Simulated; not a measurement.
Consider the hydrogenolysis of a C–C bond: `CC1BC[SiH2]1` + H₂ → `B1C[SiH2]C1` + CH₄.

Isolated molecules relaxed with PBE0-D4/def2-TZVP; ΔE leaves out vibrations. CCSD(T)/CBS is the MP2 limit (def2-TZVPP, def2-QZVPP) plus CCSD(T) − MP2 in def2-TZVPP, frozen cores. This one scheme is used for every species. Functionals use def2-TZVPP.

```
       species  BLYP-D4 energy (Eh)
`CC1BC[SiH2]1`           -434.04552
            H₂             -1.16977
 `B1C[SiH2]C1`           -394.73931
           CH₄            -40.50371
```

Problem. Work out ΔE.

Solution. ΔE = (-394.73931) + (-40.50371) − (-434.04552) − (-1.16977) = -0.02773 Eh = -72.8 kJ/mol. CCSD(T)/CBS gives -74.5 kJ/mol.

Problem. What do rigid-rotor, harmonic-oscillator terms from PBE0-D4/def2-TZVP frequencies (298.15 K, 1 bar) make of the CCSD(T)/CBS value? (Estimate.)

Solution. The calculation gave: ΔZPE = +16.8 kJ/mol, ΔH = -60.4 kJ/mol, ΔS = 22 J/(mol·K), ΔG = -67.0 kJ/mol.

Largest T1 diagnostic among the species: 0.012.

From BLYP to BHLYP (50 % exact exchange), in def2-TZVPP and without D4, ΔE moves by −3.7 kJ/mol. The D4 term adds +9.5 kJ/mol with B3LYP and +5.4 kJ/mol with PBE0; it sums over pairs of atoms, weighted by their polarisabilities, and B3LYP, whose exchange is more repulsive, gets the larger term.

B3LYP here is the variant with VWN-RPA as its local correlation; programs differ in this.

Wall-clock times of runs on species here (2 to 14 atoms): BLYP-D4/def2-TZVPP single point (4 runs), 0.1 to 4 s each; CCSD(T)/def2-TZVPP single point (4 runs), 0.1 s to 9.8 min each. They ran on 2 to 4 threads of Arm Neoverse V1 or Arm Neoverse V2 (where recorded). Some hosts were shared, and the program was a development build.
